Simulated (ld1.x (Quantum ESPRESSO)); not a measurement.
# Building the PAW potential for Rn (Z = 86) (PBE, scalar-relativistic).

- Element: radon (Rn)
- Generator: ld1.x (Quantum ESPRESSO) 7.5
- Type: PAW
- Functional: PBE
- Relativity: scalar-relativistic
- Frozen core: [Xe] 4f14 5d10
- Valence charge: 8
- Reference configuration: 6s2 6p4 (charge +2)
- Partial waves: 6s (bound): rcut 1.70, rcutus 1.95 bohr; 6s channel at -1.15 Ry: rcut 1.70, rcutus 1.95 bohr; 6p (bound): rcut 1.55, rcutus 1.85 bohr; 6p channel at -0.05 Ry: rcut 1.55, rcutus 1.85 bohr; 6d channel at 0.45 Ry: rcut 1.65, rcutus 1.90 bohr
- Local potential: all-electron potential smoothed inside 1.40 bohr (lloc = -2)
- Core correction: Bessel-smoothed model core inside 1.55 bohr
- Augmentation charge: PSQ, inside the norm-conserving radii

**Question.** Does the generator finish with these settings?

**Answer.** No. ld1.x (Quantum ESPRESSO) 7.5 stopped with "new_paw_hamiltonian: negative rho": the spherical valence density built from the smooth waves and the augmentation charge turned negative at some radius.

Timing: the run behind this lasted 0.19 s of wall time on one thread (processor not recorded).
